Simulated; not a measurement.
# Redistribution: SiH3(CH3) + Si(NH2)4 → SiH2(CH3)(NH2) + SiH(NH2)3

Species: SiH3(CH3) (methylsilane), singlet; Si(NH2)4, singlet; SiH2(CH3)(NH2), singlet; SiH(NH2)3, singlet. The partners trade H for NH2; both sit on Si, so the bond types are kept.

Shapes, held fixed at every level: PBE0-D4/def2-TZVP. Flexible molecules stand in one conformer, not always the lowest. Programs: an electronic-structure code. The zero-point and thermal change to 298 K, harmonic and unscaled (PBE0-D4/def2-TZVP), is +0.8 kJ/mol.

```
               level                    kind  ΔH(298 K) (kJ/mol)  less CCSD(T)/CBS estimate core time (sum over the molecules)
         HF/def2-SVP            Hartree–Fock               +18.3                       +0.7                                  –
    SPW92/def2-TZVPP                     LDA               +18.3                       +0.7                               13 s
r2SCAN-D4/def2-TZVPP                meta-GGA               +18.4                       +0.8                               44 s
 B3LYP-D4/def2-TZVPP           global hybrid               +18.7                       +1.1                               40 s
  wB97X-V/def2-TZVPP  range-separated hybrid               +17.7                       +0.1                               71 s
  CCSD(T)/def2-TZVPP   coupled cluster or CI               +18.9                       +1.3                             18 min
CCSD(T)/CBS estimate   coupled cluster or CI               +17.6                        0.0                             22 min
```

The highest level, CCSD(T)/CBS estimate, gives ΔH(298 K) = +17.6 kJ/mol; the levels span +17.6 to +18.9. The column of differences is taken from that level and isn't an error. No measured value is set beside it here. The CBS estimate extrapolates MP2 from def2-TZVPP and def2-QZVPP and adds CCSD(T) − MP2 in the triple-zeta set, cores frozen. Core time is wall time times threads, on shared x86 and Arm servers, and rough.

Time and hardware: 28 of the runs behind this (inputs of 8 to 13 atoms) needed 0.35 s to 4.4 min of wall time each (median 4.4 s), on 2 to 4 threads of Arm Neoverse V1 or Arm Neoverse V2 (where recorded). Among them: CCSD(T)/def2-SVP single point (4 runs), 0.35 to 7.5 s each; r2SCAN-D4/def2-TZVPP single point (4 runs), 1.4 to 5.5 s each; wB97X-V/def2-TZVPP single point (4 runs), 2.1 to 9 s each; PBE0-D4/def2-TZVP vibrational analysis (4 runs), 18 s to 3.1 min each. This isn't a like-for-like benchmark. Some hosts were shared, and the program was a development build.
